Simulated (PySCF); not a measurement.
Point groups of optimised structures. Theory: PBE0-D3(BJ)/def2-SVP geometry optimisation, gas phase in PySCF. The symmetry is that of the one conformer found, every atom within 0.08 Å of its image; none is proved a minimum here.

(1) `[CH3:1][CH+:2][c:3]1[cH:4][cH:5][cH:6][cH:7][cH:8]1` (charge +1) with C1–C2–C3–C4 0°, H–C1–C2–C3 0° (nearest H): symmetry, top, dipole?

(2) Point group, rotor type and polarity of `[F:1][C:2]([Cl:3])([Cl:4])[C:5]([F:6])([Cl:7])[Cl:8]` with F1–C2–C5–F6 61°?

(3) Point group, rotor type and polarity of `[N:1]#[C:2][C:3]#[C:4][C:5]([F:6])([F:7])[F:8]`?

(4) `[NH3+:1][BH2-:2][Br:3]`: symmetry, top, dipole?

(5) Point group, rotor type and polarity of `BrC(Cl)(F)Br`?

(6) Point group, rotor type and polarity of `[CH3:1][CH2:2][C:3](=[O:4])[Cl:5]` with C1–C2–C3–O4 1°?

## Answers

(1) Cs; asymmetric top; symmetry number 1; 2 operations, which sort the 17 atoms into 16 sets; dipole about the centre of mass 2.20 D, in the ab plane, which is the mirror; A, B, C = 4923, 1503, 1160 MHz; heavy atoms equivalent by symmetry: none.

(2) C2; asymmetric top; symmetry number 2; 2 operations, which sort the 8 atoms into 4 sets; this conformer is chiral (no improper operation); dipole 0.56 D, along c, the twofold axis; heavy atoms equivalent by symmetry: F1/F6, C2/C5, Cl3/Cl7, Cl4/Cl8.

(3) C3v; prolate symmetric top; symmetry number 3; 6 operations, which sort the 8 atoms into 6 sets; dipole 1.52 D, along the axis; A, B, C = 5732, 884.0, 884.0 MHz; heavy atoms equivalent by symmetry: F6/F7/F8.

(4) Cs; near-prolate asymmetric top; symmetry number 1; 2 operations, which sort the 8 atoms into 6 sets; dipole 6.46 D, in the ab plane, which is the mirror; heavy atoms equivalent by symmetry: none.

(5) Cs; asymmetric top; symmetry number 1; 2 operations, which sort the 5 atoms into 4 sets; dipole 0.39 D, in the bc plane, which is the mirror.

(6) Cs; asymmetric top; symmetry number 1; 2 operations, which sort the 10 atoms into 8 sets; dipole 2.74 D, in the ab plane, which is the mirror; A, B, C = 8864, 2388, 1926 MHz; heavy atoms equivalent by symmetry: none.

Timing: 6 timed runs behind this (PBE0-D3(BJ)/def2-SVP geometry optimisation; inputs of 5 to 17 atoms) took 12 to 88 s of wall time each (median 32 s), on one thread of Arm Neoverse V1 or Arm Neoverse V2 (where recorded). Some hosts were shared with other jobs.
